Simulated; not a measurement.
A set of 12 reactions (redistribution), with CCSD(T)/CBS values in kJ/mol:

```
                                                                                                         reaction     ΔE
                                                 `F[CH2][SnH2][Cl]` + `C[BH][GeH3]` → `[Cl][SnH2][GeH3]` + `CBCF`  -94.5
                                          `[SiH3]B(Cl)[SeH]` + `[F][GaH][F]` → `FB([SiH3])[SeH]` + `[F][GaH][Cl]`  -64.7
                                                 `C[AsH][SiH3]` + `B[NH][GeH3]` → `B[SiH2][AsH]C` + `[NH2][GeH3]`  165.3
                                          `N[SiH2][CH2][GeH3]` + `[F][InH][Cl]` → `[F][InH][GeH3]` + `N[SiH2]CCl`  122.9
                                    `B[SiH2]N[SiH2]F` + `O[SiH](F)[SiH3]` → `O[SiH](F)[SiH2]F` + `B[SiH2]N[SiH3]`   35.7
                                           `[F][InH][SH]` + `Cl[SiH2][S][GeH3]` → `[F][InH][GeH3]` + `SS[SiH2]Cl`  126.8
                                   `S[SiH2]CCl` + `O[SiH2][SiH2]O[SiH3]` → `O[SiH](S)CCl` + `[SiH3]O[SiH2][SiH3]`  -28.6
`[NH2][V](=[O])([F])[Cl]` + `[CH3][Mo](=[O])(=[O])[OH]` → `[O]=[V]([OH])([F])[Cl]` + `[CH3][Mo]([NH2])(=[O])=[O]`    0.7
                                                          `BOC[SiH3]` + `FBOC[SiH3]` → `[SiH3]BOC[SiH3]` + `BOCF`  214.1
                                                `[CH3][GaH][CH3]` + `FCO[SiH3]` → `[CH3][GaH][CH2]F` + `CO[SiH3]`   64.6
                                                `C[O][Ge][Cl]` + `C[S][Mg][SH]` → `C[O][Ge][SH]` + `C[S][Mg][Cl]`  -25.0
                                                      `C#CBCO` + `[SiH3][SiH]1CS1` → `OCB[SiH3]` + `C#C[SiH]1CS1`   49.3
```

Computed with an electronic-structure code on PBE0-D4/def2-TZVP structures; ΔE is electronic, products minus reactants. CCSD(T)/CBS adds triple-zeta CCSD(T) − MP2 to the extrapolated MP2 energy (def2 sets, frozen cores). DFT in def2-TZVPP. B3LYP here is the variant with VWN-RPA as its local correlation; programs differ in this. def2 core potentials past Kr. For As, Ga, Ge, In, Mg, Mo, Se, Sn, V outer-core shells are correlated without core-valence functions, which leaves a few kJ/mol of doubt a bond. Scalar relativity is left out up to krypton. One conformer a species, not always the lowest.

Problem. Give the mean, mean absolute and largest difference (level minus CCSD(T)/CBS, kJ/mol) for: PBE-D4, r2SCAN-D4, PBE0-D4, B3LYP-D4, ωB97X-V, PBE, PBE0, HF/def2-TZVPP, MP2/def2-TZVPP, CCSD/def2-TZVPP, CCSD(T)/def2-TZVPP, MP2/def2-QZVPP, HF/CBS(def2), MP2/CBS(def2). (Estimate.)

Solution. Computed: 
```tsv
level	mean	mean absolute	largest
PBE-D4	-4.3	7.2	-17.6
r2SCAN-D4	-1.4	3.5	6.6
PBE0-D4	-3.0	4.9	-12.5
B3LYP-D4	-3.3	4.7	-11.7
ωB97X-V	-1.5	2.0	-8.3
PBE	-4.8	7.3	-19.7
PBE0	-3.3	5.0	-12.4
HF/def2-TZVPP	-1.8	8.9	-22.2
MP2/def2-TZVPP	4.3	4.9	11.8
CCSD/def2-TZVPP	0.1	2.1	6.0
CCSD(T)/def2-TZVPP	0.9	2.1	6.0
MP2/def2-QZVPP	3.8	4.5	10.9
HF/CBS(def2)	-1.9	8.8	-22.6
MP2/CBS(def2)	3.4	4.1	11.9
```

The largest T1 diagnostic in the set is 0.032, for `[NH2][V](=[O])([F])[Cl]` (customary mark 0.02).

CCSD(T)/CBS is a level of theory with its own doubt, and the functionals carry their triple-zeta basis error, so these figures describe this set and don't rank the functionals.

Wall-clock times of runs on species here (4 to 14 atoms): PBE-D4/def2-TZVPP single point (47 runs), 0.65 to 14 s each on 2 to 4 threads; r2SCAN-D4/def2-TZVPP single point (47 runs), 1.4 to 28 s each on 2 to 4 threads; wB97X-V/def2-TZVPP single point (47 runs), 1.8 to 36 s each on 2 to 4 threads; CCSD(T)/def2-QZVPP single point (4 runs), 11 to 33 s each on 2 to 4 threads, plus one NVIDIA H100 GPU for 3 of the runs; PBE0-D4/def2-TZVP relaxation (47 runs), 4.7 s to 7.6 min each on 2 to 4 threads; PBE0-D4/def2-TZVP vibrational analysis (38 runs), 9 s to 11 min each on 2 to 4 threads. They ran on various AMD EPYC, Arm Neoverse and Intel Xeon processors (where recorded). Some hosts and some GPUs were shared with other jobs. The program was a development build.
